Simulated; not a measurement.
Relative stability

The two ends of one reaction step of C2H7B2F3O, singlet (PBE0-D4/def2-TZVP).

A:

B1  (-0.212, -0.142, -0.185)
O2  (0.902, -0.476, 0.831)
C3  (0.114, -0.660, -1.624)
C4  (-1.651, -0.139, 0.441)
B5  (1.455, 0.967, 0.831)
F6  (0.392, 1.437, -0.100)
F7  (1.313, 1.523, 2.049)
F8  (2.656, 1.045, 0.256)
H9  (0.552, -0.694, 1.703)
H10  (-0.109, -1.730, -1.692)
H11  (-0.501, -0.159, -2.375)
H12  (1.164, -0.525, -1.894)
H13  (-2.366, 0.347, -0.227)
H14  (-2.005, -1.166, 0.580)
H15  (-1.705, 0.370, 1.408)
(Å)

B:

B1  (-0.694, 0.248, -0.580)
O2  (1.303, -0.417, 1.656)
C3  (-0.055, -0.463, -1.812)
C4  (-1.926, -0.267, 0.229)
B5  (2.083, 0.614, 1.267)
F6  (-0.142, 1.417, -0.206)
F7  (2.173, 1.736, 1.965)
F8  (2.816, 0.484, 0.180)
H9  (0.804, -0.227, 2.455)
H10  (-0.445, -1.466, -1.992)
H11  (-0.247, 0.139, -2.709)
H12  (1.033, -0.514, -1.711)
H13  (-2.766, -0.477, -0.441)
H14  (-1.676, -1.229, 0.691)
H15  (-2.262, 0.420, 1.008)
(Å)

Computed with an electronic-structure code (basis: def2-TZVPP); correlated methods freeze the cores. B3LYP uses VWN-RPA correlation.

Question: Which structure is lower at CCSD(T), and by how much? (An estimate is asked for; the value comes from the calculation.)

Answer: Computed: B, by 0.97 kcal/mol (electronic energy, against the other); a gap this small isn't resolved in one triple-zeta basis. By their contacts, A is C₂H₇B₂F₃O ([CH3][B]1([CH3])[OH][B]([F])([F])[F]1) and B is a complex of C₂H₆BF ([CH3][B]([CH3])[F]) + BHOF₂ ([OH][B]([F])[F]).

Question: Do the other methods give the same order? (Judge from chemistry; the calculation decides.)

Answer: By the calculation: Not all: SPW92 gives the other order.

```csv
method,E(B) − E(A) (kcal/mol)
SPW92,7.53
PBE-D4,-2.88
BLYP-D4,-7.93
r2SCAN-D4,-1.48
B97M-V,-3.91
PBE0-D4,-1.62
B3LYP-D4,-6.32
r2SCAN0-D4,-0.83
BHLYP-D4,-5.32
CAM-B3LYP-D4,-3.85
wB97X-V,-1.83
wB97M-V,-1.46
B2PLYP,-5.28
PBE-QIDH,-0.17
RPA on PBE,-0.63
HF,-12.73
MP2,-0.63
CCSD,-2.35
CCSD(T),-0.97
```

The T1 diagnostic stays at or below 0.012.

Labels in which every atom is bracketed show which atoms are joined, not bond orders.

For scale, one of the runs: CCSD(T)/def2-TZVPP, 346 basis functions, launched by `dft run in.yaml --threads 4 --pin off --events-out ev --progress --plain --max-ram 41984MiB --backend cuda --devices 0, --max-vram 37GiB`. Time: 7.5 s of wall clock on 4 CPU threads of an AMD EPYC 7R13 and a share of one NVIDIA H100; the host was shared. Peak host memory: 0.87 GiB.
